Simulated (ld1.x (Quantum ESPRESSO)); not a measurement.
**Co: PAW pseudisation with PBEsol, scalar-relativistic reference atom.**

Co (Z = 27), PAW, made with ld1.x (Quantum ESPRESSO) 7.5 (PBEsol, scalar-relativistic). Core [Ne], reference 3s2 3p6 3d7.5 4s1.5 4p0. Waves: 3s (bound): rcut 1.05, rcutus 1.30 bohr; 4s (bound): rcut 1.05, rcutus 1.30 bohr; 3p (bound): rcut 1.20, rcutus 1.50 bohr; 4p (bound, empty): rcut 1.20, rcutus 1.50 bohr; 3d (bound): rcut 1.20, rcutus 1.60 bohr; 3d channel at 2.2 Ry: rcut 1.20, rcutus 1.60 bohr. Local part: all-electron potential smoothed inside 1.00 bohr (lloc = -1). Core correction: Bessel-smoothed model core inside 1.15 bohr. Augmentation charge: PSQ, inside the norm-conserving radii.

All-electron outer shells of the reference configuration (PBEsol, scalar-relativistic, ld1.x):

| shell | level (eV) | outermost node (bohr) | outermost maximum (bohr) |
| --- | --- | --- | --- |
| 2s | -895.17 | 0.08 | 0.21 |
| 2p | -766.58 | – | 0.17 |
| 3s | -99.54 | 0.31 | 0.67 |
| 3p | -62.99 | 0.28 | 0.68 |
| 3d | -6.07 | – | 0.67 |
| 4s | -4.90 | 0.96 | 2.38 |
| 4p | -0.99 | 1.06 | 3.42 |

Results:

```
Largest excitation error                  : -416 meV (all-electron minus pseudo) for 3s2 3p6 3d6 4s2 4p0, out of 7 test configurations
Lowest eigenvalue of the overlap operator : -2.08 (p channel); it is negative, so in a basis up to 400 Ry S is not positive definite and the file is unfit for use
Density cutoff estimated by the generator : 322 Ry
```

The ghost test of this file was not conclusive. Its overlap operator is not positive definite in a basis up to 400 Ry (lowest eigenvalue p -2.08, d -0.03), so the file is unfit for use: the generalised eigenproblem breaks down once the basis is large enough, and its test numbers describe a broken file.

Generation and tests took about 2.3 s on one core of a shared server CPU.
